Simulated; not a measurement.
`Cl[SiH2][GeH2][Cl]` + `OC(F)(F)F` → `FC(F)(F)[O][GeH2][Cl]` + `[SiH3]Cl`  (cleavage of the Ge–Si bond)

Isolated molecules relaxed with PBE0-D4/def2-TZVP; ΔE leaves out vibrations. CBS: MP2 limit from def2 TZ/QZ plus the TZ coupled-cluster correction, frozen cores. This one scheme is used for every species. Functionals use def2-TZVPP. B3LYP here is the variant with VWN-RPA as its local correlation; programs differ in this. For Ge outer-core shells are correlated without core-valence functions, which leaves a few kJ/mol of doubt a bond. Scalar relativity is left out up to krypton. One conformer a species, not always the lowest.

```
             level  ΔE (kJ/mol)  difference from CCSD(T)/CBS
            PBE-D4         -5.3                         15.2
          B3LYP-D4        -20.8                         -0.3
           ωB97X-V        -25.9                         -5.4
           ωB97M-V        -24.3                         -3.8
     HF/def2-TZVPP        -38.9                        -18.4
    MP2/def2-TZVPP        -28.5                         -8.0
SCS-MP2/def2-TZVPP        -33.4                        -12.9
   CCSD/def2-TZVPP        -26.6                         -6.1
CCSD(T)/def2-TZVPP        -26.0                         -5.5
SCS-MP2/def2-QZVPP        -31.1                        -10.6
       CCSD(T)/CBS        -20.5                            0
```

Largest T1 diagnostic among the species: 0.011.

In def2-TZVPP, CCSD(T) changes the Hartree–Fock value by +12.9 kJ/mol (the triples alone add +0.6 kJ/mol) and MP2 changes it by +10.4 kJ/mol.

CCSD(T)/CBS has its own doubt, a few kJ/mol and more with outer-core shells, so smaller differences from it don't rank the levels.

Wall-clock times of runs on species here (5 to 9 atoms): PBE-D4/def2-TZVPP single point (4 runs), 1.1 to 2.2 s each on 2 to 4 threads, plus one NVIDIA H100 GPU for one of the runs; PBE0-D4/def2-TZVP vibrational analysis (2 runs), 13 to 60 s each on 2 threads. They ran on AMD EPYC 7R13 or Arm Neoverse V2 (where recorded). Some hosts and some GPUs were shared with other jobs. The program was a development build.
